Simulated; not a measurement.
C6H18MoN4⁺, that is MoN(NMe2)3 with one electron fewer. The state is a doublet with charge 1. Geometry PBE-D4/def2-SVP; atoms count from 1.

```xyz
29

Mo   -0.4655    0.0282    0.4834
N    -1.6068    0.0989    1.6636
N    -1.4995   -0.1568   -1.2183
C    -0.8067   -0.2547   -2.4968
C    -2.9486   -0.2085   -1.3459
H    -1.0644   -1.2087   -3.0100
H     0.2948   -0.2151   -2.3739
H    -1.1110    0.5765   -3.1723
H    -3.4341   -0.1327   -0.3574
H    -3.3060    0.6212   -1.9980
H    -3.2570   -1.1593   -1.8377
N     0.6376   -1.5784    0.9312
C     1.7661   -1.9573    0.0905
C     0.4402   -2.4725    2.0630
H     2.7099   -1.9642    0.6813
H     1.8977   -1.2612   -0.7628
H     1.6242   -2.9836   -0.3174
H    -0.4215   -2.1510    2.6735
H     0.2714   -3.5137    1.7044
H     1.3554   -2.4956    2.6979
N     0.5318    1.7552    0.6304
C     0.2744    2.8215    1.5872
C     1.6369    2.0493   -0.2732
H     1.1834    3.0129    2.2022
H    -0.5684    2.5605    2.2507
H     0.0433    3.7704    1.0513
H     1.8121    1.2246   -0.9937
H     1.4332    2.9784   -0.8522
H     2.5774    2.2160    0.2991
```

In the def2 sets Mo takes a core potential; there is no spin–orbit coupling. Single mean-field runs in def2-TZVP are fitted with def2-universal-jkfit.

Q: Estimate the Mulliken populations from the PBE0/def2-TZVP orbitals of the program.

A: 
```
atom  charge (e)  spin (α − β)  d electrons
 Mo1        1.02         -0.47         4.10
  N2       -0.43          0.02            –
  N3       -0.30          0.43            –
  C4       -0.29         -0.02            –
  C5       -0.29         -0.02            –
  H6        0.18          0.02            –
  H7        0.12          0.00            –
  H8        0.18          0.02            –
  H9        0.19          0.00            –
 H10        0.17          0.03            –
 H11        0.17          0.03            –
 N12       -0.30          0.43            –
 C13       -0.29         -0.02            –
 C14       -0.29         -0.02            –
 H15        0.18          0.02            –
 H16        0.12          0.00            –
 H17        0.18          0.02            –
 H18        0.19          0.00            –
 H19        0.17          0.03            –
 H20        0.17          0.03            –
 N21       -0.30          0.43            –
 C22       -0.29         -0.02            –
 C23       -0.29         -0.02            –
 H24        0.17          0.03            –
 H25        0.19          0.00            –
 H26        0.17          0.03            –
 H27        0.12          0.00            –
 H28        0.18          0.02            –
 H29        0.18          0.02            –
```
Mulliken values depend strongly on the basis.

Q: Where does the spin sit?

A: Summed by element: Mo -0.47, N 1.31, C -0.14, H 0.30, of 1 unpaired in all. Largest on single atoms: Mo1 -0.47, N3 0.43, N21 0.43.

Q: And the Mayer bond orders between heavy atoms (over 0.3)?

A: Mo1–N2 2.84 (1.64 Å); Mo1–N3 0.95 (2.00 Å); Mo1–N12 0.95 (2.00 Å); Mo1–N21 0.95 (2.00 Å); N3–C4 0.94 (1.46 Å); N3–C5 0.94 (1.46 Å); N12–C13 0.94 (1.46 Å); N12–C14 0.94 (1.46 Å); N21–C22 0.94 (1.46 Å); N21–C23 0.94 (1.46 Å).
